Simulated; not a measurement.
Question: Valence configurations of Sg3+ (all share [Rn]). All-electron calculation, scalar-relativistic Kohn-Sham, PBE, spin-polarised, spherical densities, point nucleus; open shells are filled with parallel spins first (spin-orbit coupling, left out, can overturn this in heavy ions). Program: a radial shooting solver on a logarithmic mesh with Libxc functionals. Order these by energy: 5f13 6d3 7s1; 5f14 6d3; 5f11 6d4 7s1 7p1; 5f13 6d3 7p1; 5f12 6d3 7s1 7p1; 5f13.5 6d3 7s0.5; 5f11 6d3.5 7s1.5 7p1; 5f14 6d2.5 7s0.5; 5f13 6d2 7s2; 5f13 6d2 7p2.

Answer: From the lowest, in eV above it: 5f14 6d2.5 7s0.5 0.000; 5f14 6d3 0.313; 5f13.5 6d3 7s0.5 14.350; 5f13 6d3 7s1 29.788; 5f13 6d2 7s2 32.504; 5f13 6d3 7p1 40.816; 5f13 6d2 7p2 53.212; 5f12 6d3 7s1 7p1 76.848; 5f11 6d4 7s1 7p1 115.59; 5f11 6d3.5 7s1.5 7p1 118.92. NIST lists [Rn] 5f14 6d3 as the ground configuration; this level of theory puts 5f14 6d2.5 7s0.5 lower, by 0.313 eV. The energies are those of spherical high-spin densities, not of single terms.

Time and hardware: 10 timed runs behind this needed 0.42 to 0.44 s of wall time each (median 0.43 s), on one thread (processor not recorded).
